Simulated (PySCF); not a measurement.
Finite-field polarisability of Cu+ (copper, charge +1)

[Ar] 3d10, closed-shell 1S. Calculation: PySCF 2.14, in x2c-TZVPPall with one added diffuse shell each of s, p, d, f type (7s6p5d3f1g, 80 functions); the spin-free X2C one-electron Hamiltonian (Gaussian nucleus). Frozen: [Ar]. Energy changes in a uniform field (μhartree):

```
axis  F (au)        HF       MP2      CCSD   CCSD(T)
   x  0.0062  -100.565  -138.557  -122.148  -130.378
   x  0.0124  -402.557  -554.987  -489.244  -522.300
```

Question: Derive α along x at CCSD(T) from the two fields.

Answer: With ΔE = −αF²/2 − γF⁴/24, α = −(16 ΔE(F) − ΔE(2F))/(6F²) = 6.780 bohr³.

Question: And the mean polarisability at each level?

Answer: HF 5.231, MP2 7.206, CCSD 6.352, CCSD(T) 6.780 bohr³.
